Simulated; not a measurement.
Values are calculated unless marked as measured or tabulated.
Problem. These are the eigenvalues of the occupied orbitals of an atom or ion with whole-number occupations (eV). Level of theory: scalar-relativistic Kohn-Sham, PBE, spin-polarised, spherical densities, finite nucleus; Fermi nuclear charge, rms radius of each element as measured or else 0.836 A^(1/3) + 0.57 fm (a radial shooting solver on a logarithmic mesh with Libxc functionals).

1s up: -165712.9
1s down: -165712.9
2s up: -32856.73
2s down: -32856.60
2p up: -25614.41
2p down: -25614.27
3s up: -8670.079
3s down: -8670.018
3p up: -6719.821
3p down: -6719.758
3d up: -5391.634
3d down: -5391.538
4s up: -2400.167
4s down: -2400.037
4p up: -1767.335
4p down: -1767.210
4d up: -1261.153
4d down: -1261.011
4f up: -769.6825
4f down: -769.5488
5s up: -590.7181
5s down: -590.4148
5p up: -383.9850
5p down: -383.7279
5d up: -205.2327
5d down: -204.9400
6s up: -102.6742
6s down: -101.0462
6p up: -52.2646
6p down: -49.6461
5f up: -41.7283
5f down: -40.9110
7s up: -15.4211
6d up: -13.8948
7s down: -13.3367

Which element is it, and in what charge state? The configuration may be excited. Open shells, if any, are filled with parallel spins first.

Solution. Z = 106, seaborgium, charge +1: Sg+ in [Hg] 5f14 6p5 6d4 7s2. The list shows which subshells hold electrons but not how many an open one holds; the 1s level, -6089.8 hartree, gives Z - s = 110.4 by -(Z - s)^2/2, which with screening and relativity narrows Z to a few neighbours, and the depths of the outer levels then fix element, charge and occupations together.

Cost: the run behind this took 0.31 s of wall time on one thread (processor not recorded).
